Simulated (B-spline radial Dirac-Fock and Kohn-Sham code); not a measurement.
## 2s emission of Bh⁴⁺

System: bohrium as Bh⁴⁺, configuration [Rn] 5f14 6d3 (predicted ground configuration).

Input file task.json (cfg lists n, l and occupation; rrms is the nuclear radius in fm):

```json
{"items": [{
  "Z": 107,
  "q": 4,
  "cfg": [[1, 0, 2], [2, 0, 2], [2, 1, 6], [3, 0, 2], [3, 1, 6], [3, 2, 10], [4, 0, 2], [4, 1, 6], [4, 2, 10], [4, 3, 14], [5, 0, 2], [5, 1, 6], [5, 2, 10], [5, 3, 14], [6, 0, 2], [6, 1, 6], [6, 2, 3]],
  "A": 270,
  "rrms": 5.9733,
  "do": ["binding", "quiet", "decay"],
  "holes": ["K", "L1", "L2", "L3", "M1", "M2", "M3", "M4", "M5", "N1", "N2", "N3", "N4", "N5", "N6", "N7"]
}]}
```

Launch: `python xray_run.py task.json out`

The computed values come from a radial atomic solver: independent-particle radiative and Coulomb Auger rates from relativistic LDA hole-state orbitals, with Dirac-Fock energies.

```
 line  multipole  energy (eV)  width (meV)  share (%)
L1-L3         E1       9327.8          729       13.2
  Lβ4         E1      25254.1         2060       37.4
  Lβ3         E1      27249.6         1050       18.9
L1-M4         E2      27984.7          131       2.37
L1-M5         E2      28341.5          192       3.47
  Lγ2         E1      31470.6          578       10.5
  Lγ3         E1      32032.6          377       6.82
L1-N4         E2      32388.4         25.3      0.458
L1-N5         E2      32483.5         40.9      0.740
L1-N6         E3      32952.6        0.710     0.0128
L1-N7         E3      32979.3        0.843     0.0153
L1-O2         E1      33247.0          162       2.94
  Lγ4         E1      33398.8          110       1.98
L1-O4         E2      33546.4         5.62      0.102
L1-O5         E2      33568.8         9.20      0.167
L1-P2         E1      33712.7         32.6      0.591
L1-P3         E1      33742.5         20.2      0.365
```

The listed lines hold 100.0 % of the radiative rate. The radiative width is 5.53 eV in the length form and 5.58 eV in the velocity form; the two differ because the transition energies are not eigenvalue differences of the potential that gave the orbitals.
